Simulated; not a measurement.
Reaction (ligand exchange at the Si–C bond): `O[SiH2]C=S` + `NC=O` → `O=CN[SiH2]O` + `C=S`

Program: an electronic-structure code. Geometries: PBE0-D4/def2-TZVP. ΔE: electronic, gas phase. CBS: MP2 limit from def2 TZ/QZ plus the TZ coupled-cluster correction, frozen cores. This one scheme is used for every species. Functionals use def2-TZVPP. B3LYP here is the variant with VWN-RPA as its local correlation; programs differ in this. Each species was taken in one conformer, which may not be the lowest.

`O[SiH2]C=S`:

```xyz
8

O     0.056    1.152    1.282
Si   -0.428    0.655   -0.197
C     0.293   -1.062   -0.487
S     1.208   -1.757    0.646
H     0.610    0.493    1.725
H     0.066    1.559   -1.267
H    -1.909    0.565   -0.286
H     0.103   -1.604   -1.417
```

`NC=O`:

Z-matrix (Å, degrees):
```
N
C 1 1.351
H 1 1.003 2 121.3
H 1 1.006 2 119.3 3 -180.0
O 2 1.206 1 125.0 3 180.0
H 2 1.107 1 112.3 3 -0.0
```

`O=CN[SiH2]O`:

Z-matrix (Å, degrees):
```
Si
O 1 1.632
N 1 1.763 2 111.6
H 1 1.479 2 107.8 3 -115.2
H 1 1.480 2 112.4 3 121.3
H 2 0.962 1 113.4 3 -59.1
C 3 1.352 1 117.5 2 56.2
H 3 1.008 1 124.8 2 -121.2
O 7 1.215 3 122.3 1 -0.9
H 7 1.104 3 115.5 1 179.3
```

`C=S`:

Z-matrix (Å, degrees):
```
C
S 1 1.599
H 1 1.090 2 122.2
H 1 1.090 2 122.2 3 -180.0
```

**Question.** Is it downhill or uphill in electronic energy at CCSD(T)/CBS, and by how much? (Estimate.)

**Answer.** The program gave: Downhill: ΔE = -65.4 kJ/mol.

**Question.** What do these levels give: B3LYP-D4, ωB97X-V, ωB97M-V, PBE0, B3LYP, HF/def2-TZVPP, MP2/def2-TZVPP, CCSD/def2-TZVPP, CCSD(T)/def2-TZVPP, MP2/def2-QZVPP, MP2/CBS(def2), CCSD/CBS(def2)? (Estimate.)

**Answer.** The calculation gave: B3LYP-D4 -59.4, ωB97X-V -63.3, ωB97M-V -63.6, PBE0 -53.7, B3LYP -58.7, HF/def2-TZVPP -74.1, MP2/def2-TZVPP -66.8, CCSD/def2-TZVPP -69.4, CCSD(T)/def2-TZVPP -67.8, MP2/def2-QZVPP -65.6, MP2/CBS(def2) -64.4, CCSD/CBS(def2) -67.0 kJ/mol.

Largest T1 diagnostic among the species: 0.016.

In def2-TZVPP, CCSD(T) changes the Hartree–Fock value by +6.3 kJ/mol (the triples alone add +1.6 kJ/mol) and MP2 changes it by +7.4 kJ/mol. From PBE to PBE0 (25 % exact exchange), in def2-TZVPP and without D4, ΔE moves by −6.0 kJ/mol.

Wall-clock times of runs on species here (4 to 10 atoms): PBE0-D4/def2-TZVPP single point (4 runs), 0.3 to 3.7 s each on 2 to 4 threads; B3LYP-D4/def2-TZVPP single point (4 runs), 0.4 to 6.5 s each on 2 to 4 threads; wB97M-V/def2-TZVPP single point (4 runs), 0.9 to 15 s each on 2 to 4 threads; PBE0-D4/def2-TZVP vibrational analysis (3 runs), 7 s to 2.2 min each on 2 to 4 threads; CCSD(T)/def2-QZVPP single point, 19 s on 2 threads; CCSD(T)/def2-TZVPP single point (4 runs), 1.8 s to 3 min each on 2 to 4 threads. They ran on various AMD EPYC and Arm Neoverse processors. The hosts were shared, and the program was a development build.
